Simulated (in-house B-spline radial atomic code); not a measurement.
Inner levels of fermium as electrons are removed. A shift is the extra binding of the orbital against the neutral atom ([Rn] 5f12 7s2). Computed with an all-electron radial atomic-structure program (B-spline basis): non-relativistic Hartree-Fock, average of the configuration, point nuclei.

This level leaves out relativity, spin-orbit splitting included, which matters for heavy ions.

| ion | configuration | shift of 1s (eV) | radius of 1s (bohr) | Σ<r²> (bohr²) | change of density at nucleus (bohr⁻³) |
| --- | --- | --- | --- | --- | --- |
| Fm93+ | [He] 2s2 2p3 | 11243.3 | 0.015081 | 0.019038 | -17603.8 |
| Fm94+ | [He] 2s2 2p2 | 11856.9 | 0.015074 | 0.015725 | -16782.3 |
| Fm95+ | [He] 2s2 2p1 | ? | ? | ? | ? |
| Fm96+ | [He] 2s2 | 13096.3 | 0.015061 | 0.0092664 | -15117.5 |
| Fm97+ | [He] 2s1 | ? | ? | ? | ? |
| Fm98+ | 1s2 | 14162.9 | 0.015056 | 0.00060481 | -91328.4 |
| Fm99+ | 1s1 | 15859.1 | 0.015 | 0.0003 | -405399 |

Task: Fill in the row of Fm95+.

Result: shift of 1s (eV): 12474.5; radius of 1s (bohr): 0.015067; Σ<r²> (bohr²): 0.012468; change of density at nucleus (bohr⁻³): -15953.5.

Task: Fill in the row of Fm97+.

Result: shift of 1s (eV): 13628.3; radius of 1s (bohr): 0.01506; Σ<r²> (bohr²): 0.004911; change of density at nucleus (bohr⁻³): -52984.7.

Timing: 8 timed runs behind this took 0.02 to 0.2 s of wall time each (median 0.02 s), on one thread (processor not recorded).
